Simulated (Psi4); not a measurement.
C5H13N2, doublet, geometry from GFN2-xTB. Base run: HF/STO-3G (Psi4).

Input for Psi4:
```
memory 2 GB

molecule {
0 2
C     2.92398644   -0.43238739   -0.89064364
N     2.27463194    0.23795920    0.16509093
C     0.98067623    0.69919784   -0.08152281
C    -0.09038718   -0.39270895    0.28600927
N    -1.41256827    0.11631037    0.05886480
C    -2.00284117    0.74995391    1.21343791
C    -2.31519468   -0.77866005   -0.62545253
H     2.50551232   -0.22502090   -1.88812367
H     3.98425468   -0.16586221   -0.87097200
H     2.87874557   -1.51804546   -0.71881391
H     0.79087956    1.56119846    0.56516970
H     0.79490376    0.97520959   -1.13400529
H     0.09465706   -1.25807695   -0.35262892
H     0.08019679   -0.68416167    1.32927538
H    -2.90797180    1.27563460    0.91103219
H    -1.30159007    1.47416138    1.62305723
H    -2.26283227    0.02907097    2.00379258
H    -2.59291744   -1.65350491   -0.01760097
H    -1.85118813   -1.12718194   -1.54667086
H    -3.22453357   -0.23568032   -0.88217077
}

set {
  basis sto-3g
  reference uhf
  stability_analysis check
  scf_type pk
}

energy('scf')
print_variables()
```

The bond that is stretched is that between atoms 9 and 1. A test that says stable can miss a lower solution.

The base run was repeated with changes; each row names its change, and settings that it needs were set with it.

```csv
change,ΔE vs base (eV),<S^2>
base,0.00,0.760
stability_analysis = follow; reference = uhf,0.00,0.760
bond × 1.25,1.16,0.764
stability_analysis = follow; reference = uhf; bond × 1.25,1.16,0.764
bond × 1.5,3.02,1.036
stability_analysis = follow; reference = uhf; bond × 1.5,3.02,1.036
bond × 1.8,4.02,1.439
stability_analysis = follow; reference = uhf; bond × 1.8,4.02,1.439
bond × 2.2,4.36,1.591
stability_analysis = follow; reference = uhf; bond × 2.2,4.36,1.591
bond × 3.0,6.37,0.750
stability_analysis = follow; reference = uhf; bond × 3.0,4.45,1.630
```

Psi4 reported an instability in these rows: bond × 3.0; stability_analysis = follow; reference = uhf; bond × 3.0 (restricted rows aren't judged here).

On stretching, the SCF can end on different states; <S^2> shows the spin contamination of each.
